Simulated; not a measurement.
Start from `C/C=C/Br` and change one atom or group to get `C/C=C/CC`.

PBE0-D4/def2-TZVP geometries, multiplicity 1. Each molecule was computed in one conformer, which needn't be the lowest.

Scalar relativity is left out up to krypton.

```json
{"property": "size of the dipole moment (ωB97M-V/def2-TZVPP) / D", "`C/C=C/Br`": "2.02"}
{"property": "size of the dipole moment (B3LYP/def2-TZVPP) / D", "`C/C=C/Br`": "1.99"}
{"property": "size of the dipole moment (PBE/def2-TZVPP) / D", "`C/C=C/Br`": "1.93"}
{"property": "HOMO–LUMO gap (PBE0/def2-TZVPP) / eV", "`C/C=C/Br`": "7.01"}
{"property": "HOMO–LUMO gap (ωB97M-V/def2-TZVPP) / eV", "`C/C=C/Br`": "11.28"}
{"property": "LUMO energy (ωB97M-V/def2-TZVPP) / eV", "`C/C=C/Br`": "2.08"}
```

Question: Give the same properties after the change, and the shifts. (Estimate.)

Answer: Computed: 
```csv
property,`C/C=C/CC`,shift
size of the dipole moment (ωB97M-V/def2-TZVPP) / D,0.05,-1.97
size of the dipole moment (B3LYP/def2-TZVPP) / D,0.05,-1.94
size of the dipole moment (PBE/def2-TZVPP) / D,0.05,-1.88
HOMO–LUMO gap (PBE0/def2-TZVPP) / eV,7.57,0.56
HOMO–LUMO gap (ωB97M-V/def2-TZVPP) / eV,11.78,0.50
LUMO energy (ωB97M-V/def2-TZVPP) / eV,2.64,0.56
```

With PBE0 the HOMO rises by 0.13 eV and the LUMO rises by 0.68 eV, so the gap widens by about 0.55 eV. PBE moves the HOMO by 0.11 eV and ωB97M-V by 0.05 eV.

B3LYP here is the variant with VWN-RPA as its local correlation; programs differ in this.

Spin–orbit coupling is left out; it splits and shifts lone-pair levels of the heavy atoms by tenths of an eV.

Positive LUMOs are unbound, so they and the gaps depend on the basis.

Wall times of runs on species here (9 to 15 atoms): PBE0-D4/def2-TZVPP single point (2 runs), 1.8 to 2.7 s each on 2 to 4 threads; B97M-V/def2-TZVPP single point, 4.8 s on 4 threads; PBE0-D4/def2-TZVP relaxation (2 runs), 7 to 12 s each on 2 to 4 threads, plus one NVIDIA H100 GPU for one of the runs; PBE0-D4/def2-TZVP vibrational analysis, 2.1 min on 4 threads. They ran on AMD EPYC 7R13 or Intel Xeon 6975P-C. The hosts and some GPUs were shared, so the times are rough. The program was a development build.
